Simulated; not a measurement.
Several settings on one geometry of Hf(C5H4NMe2)Cl3 (C₇H₁₀Cl₃HfN) (that of the charge 0 singlet, PBE-D4/def2-SVP). The program on 2 threads of AMD EPYC 7R13 on a shared host and a share (18 GiB) of an NVIDIA H100 80GB HBM3; times are rough.

Cartesian coordinates in Å:
```
Hf -0.9316 -0.9240 -1.6075
C 0.0909 -0.1150 0.6081
N 0.7735 1.0746 0.6723
C 2.1625 1.1152 0.2485
C 0.0260 2.3134 0.7983
C 0.6399 -1.4014 0.2612
C -0.4106 -2.3749 0.3325
C -1.6177 -1.7005 0.6435
C -1.3291 -0.3012 0.7679
H 2.5978 2.0937 0.5253
H 2.2839 0.9689 -0.8502
H 2.7496 0.3277 0.7662
H 0.7265 3.1394 1.0247
H -0.5435 2.5719 -0.1250
H -0.6964 2.2468 1.6384
H 1.6890 -1.6138 0.0318
H -0.2993 -3.4493 0.1409
H -2.6105 -2.1579 0.7356
H -2.0606 0.4804 0.9964
Cl 1.0624 -0.6938 -2.8966
Cl -2.1348 1.0792 -2.0864
Cl -2.1677 -2.6794 -2.6259
```

Totals from different functionals, basis sets or treatments of relativity can't be compared as stabilities.

In the def2 sets Hf takes a core potential; there is no spin–orbit coupling. HSE06 is defined as in plane-wave codes, on full-range PBE exchange.

Scalar relativity in a set contracted without it gives distorted totals.

Problem. Give the basis size and estimate the energy, ⟨S²⟩, dipole and time of these runs.

```tsv
run	method	charge	state	further keys
1	RKS HSE06-D3(BJ)/def2-mTZVPP	0	singlet	scf: {omitted_lower_state_checks: [starts]}; forces asked
2	RKS LDA (SPW92)/def2-SVP	0	singlet	scf: {lower_state_search: full}; forces asked
3	RKS revPBE/def2-TZVP	0	singlet	fitting: {mean_field: def2-universal-jkfit}; pseudopotentials: {relativity: scalar}; scf: {omitted_lower_state_checks: [starts]}; forces asked
```

Solution. 
```csv
run,functions,energy (Eh),⟨S²⟩,dipole (D),wall time
1,324,-1755.6519,–,5.52,16 s
2,248,-1748.2168,–,5.16,16 s
3,459,-1760.1501,–,5.26,11 s
```
